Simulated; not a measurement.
Exchange energies: the exact (Fock) value of the Kohn-Sham orbitals and density-functional approximations, in hartree. Species: Re2+ [Xe] 4f14 5d5; Fr [Rn] 7s1. Method: non-relativistic Kohn-Sham, exchange-only B88, spin-polarised, spherical densities, point nucleus; computed with a radial shooting solver on a logarithmic mesh with Libxc functionals. Every spin shell is full or empty, so the densities are truly spherical. Functionals are evaluated on that one density, not self-consistently.

functional	Re2+	Fr
exact	-309.630	-394.291
LDA	-297.76	-379.69
PBE	-308.84	-392.80
PBEsol	-304.19	-387.28
OPTX	-315.56	-401.94
SOGGA	-304.17	-387.25
G96	-311.34	-395.98
revTPSS	-307.09	-390.61
MS2	-307.83	-391.51
MVS	-310.06	-394.42

Of two timed runs behind this, the shorter needed 0.31 s of wall time and the longer 0.33 s, on one thread (processor not recorded).
